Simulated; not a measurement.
The zinc ion Zn2+, 28 electrons, occupied as [Ar] 3d10. Calculated with a radial shooting solver on a logarithmic mesh with Libxc functionals: scalar-relativistic Kohn-Sham, PBE, spin-polarised, spherical densities, finite nucleus; Fermi nuclear charge, rms radius 3.9283 fm.

X-ray form factor f0, the Fourier transform of the density (f0(0) = 28):

sin(theta)/lambda (1/angstrom)  f0 (electrons)
0.05                                    27.721
0.1                                     26.922
0.15                                    25.702
0.2                                     24.189
0.25                                    22.513
0.3                                     20.782
0.4                                     17.453
0.5                                     14.569
0.6                                     12.245
0.8                                      9.129
1                                        7.434
1.25                                     6.269
1.5                                      5.463
2                                        4.050

Timing: the calculation behind this took 0.18 s (wall time) on one thread (processor not recorded).
